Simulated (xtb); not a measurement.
Br3Zr (SMILES [Br][Zr]([Br])[Br]), doublet, geometry from GFN2-xTB (such geometries of metal compounds can be far from the true shape) (the multiplicity is a formal guess), atoms displaced at random by about 0.06 Å a coordinate; GFN2-xTB run with xtb.

Starting point, a job that works:

xtb was given this input:
```
$ xtb mol.xyz --gfn 2 --chrg 0 --uhf 1 --opt --json

# file mol.xyz
4

Zr    -0.26208420     0.27445453     0.68765278
Br    -1.56383304    -1.46754542    -0.53872232
Br     0.08231960     1.79894453    -1.14514500
Br     1.88087701    -0.85997286     1.04435882
```

It converges to -14.01397 Eh.

Edit:
```diff
-$ xtb mol.xyz --gfn 2 --chrg 0 --uhf 1 --opt --json
+$ xtb mol.xyz --gfn 2 --chrg 0 --uhf 1 --opt --gnf2 --json
```

**Question.** What happens when this is run?

**Answer.** An option is misspelt. The program ignores the option; the run is otherwise unchanged.

Edit:
```diff
-$ xtb mol.xyz --gfn 2 --chrg 0 --uhf 1 --opt --json
+$ xtb mol.xyz --gfn 2 --chrg 0 --uhf 1 --opt --cycles 2 --json
```

**Question.** What does the program do after this edit?

**Answer.** --cycles 2 stops the optimiser early. The run doesn't converge: `*** FAILED TO CONVERGE GEOMETRY OPTIMIZATION IN 2 ITERATIONS ***`.

Edit:
```diff
-$ xtb mol.xyz --gfn 2 --chrg 0 --uhf 1 --opt --json
+$ xtb mol.xyz --gfn 3 --chrg 0 --uhf 1 --opt --json
```

**Question.** What does the program do after this edit?

**Answer.** --gfn 3 names no method. The program accepts it and gives the same energy as the correct input, -14.01397 Eh, so here the slip does no harm.
